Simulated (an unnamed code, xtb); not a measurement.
**CH4BFSi: 11 structures ranked**

11 gas-phase structures of CH4BFSi, found in a search over its isomers (lower ones may exist). Each was relaxed with GFN2-xTB; where two conformers were screened, the lower at r2SCAN-D4/def2-SVP is listed:

A. `FB=C[SiH3]`, a singlet
B. `CB[Si]F`, a singlet
C. `C=[BH-][SiH+]F`, a singlet
D. `B/C=[SiH]\F`, a singlet
E. `B/C=[SiH]/F`, a singlet
F. `B[Si](=C)F`, a singlet
G. `C=[Si+][BH2-]F`, a singlet
H. `FBC=[SiH2]`, a singlet
I. `BC[Si]F`, a singlet
J. `FBC[SiH]`, a singlet
K. `B=C[SiH2]F`, a singlet

Q: Make a reasoned guess at their ranking by r2SCAN-D4/def2-SVP single-point energy.

A: Calculated order at r2SCAN-D4/def2-SVP: H (0.0), A (4.8), K (9.3), J (10.5), E (11.8), D (12.7), I (12.7), C (23.3), F (26.8), B (31.2), G (51.4) kcal/mol. Less than 1 kcal/mol parts E and D; D and I, so the order within those pairs means little.

Energies above the lowest of each column, in kcal/mol; the last columns are at PBE0-D3(BJ)/pcseg-1 geometries and were run for some of them only (a dash: not run or not comparable):

| structure | GFN2-xTB | HF/STO-3G | r2SCAN-D4/def2-SVP | PBE0-D3(BJ)/pcseg-1 | CCSD(T)/def2-TZVP |
| --- | --- | --- | --- | --- | --- |
| H | 4.1 | 18.2 | 0.0 | 0.0 | 0.4 |
| A | 13.2 | 9.0 | 4.8 | 6.9 | 6.9 |
| K | 2.4 | 39.5 | 9.3 | 6.4 | 0.0 |
| J | 15.7 | 0.0 | 10.5 | – | – |
| E | 0.0 | 47.1 | 11.8 | – | – |
| D | 0.9 | 47.5 | 12.7 | – | – |
| I | 7.7 | 13.8 | 12.7 | – | – |
| C | 7.5 | 65.9 | 23.3 | – | – |
| F | 17.6 | 67.8 | 26.8 | – | – |
| B | 16.4 | 42.3 | 31.2 | – | – |
| G | 22.1 | 79.5 | 51.4 | – | – |

CCSD(T)/def2-TZVP puts K lowest of those it was run on, with H within 1 kcal/mol; GFN2-xTB picks E, HF/STO-3G picks J. CCSD(T)/def2-TZVP orders those it was run on as K (0.0), H (0.4), A (6.9) kcal/mol. Less than 1 kcal/mol parts K and H, so the order within that pair means little. Some further structures that were screened fall inside this span and aren't listed. Flexible structures stand in one conformer each, not always the lowest. Frequencies (PBE0-D3(BJ)/pcseg-1) were run for A, H, K alone.

Over these structures GFN2-xTB departs from r2SCAN-D4/def2-SVP by 8.2 kcal/mol on average once a common shift is removed. The r2SCAN-D4/def2-SVP energy: about 0.87 s on a shared host (unnamed code).

Hardware for the timed runs behind this: 2 threads of Intel Xeon Platinum 8375C (Ice Lake). The machines were shared with other jobs. The unnamed code was a development build.
